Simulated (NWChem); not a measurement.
|  | SMILES | formula | geometry optimised at |
|---|---|---|---|
| A | COC(F)(F)F | C2H3F3O | PBE-D3(BJ)/def2-SVP |
| B | [SiH3][Be][SeH] | BeSiH4Se | PBE0/def2-SVP |
| C | [SiH2](P)O | SiPH5O | B3LYP/6-31G* (spherical d) |
| D | [CH3][Al]([CH3])[O][SiH2]N | C2H10AlNOSi | PBE0/def2-SVP |

Task: Rank by vertical ionisation energy (ΔSCF), lowest first, as NWChem gives it at CAM-B3LYP/6-31G*. Flexible species stand in one conformer each, which need not be the lowest.

Result: D (9.26 eV), C (9.58 eV), B (10.10 eV), A (11.94 eV)
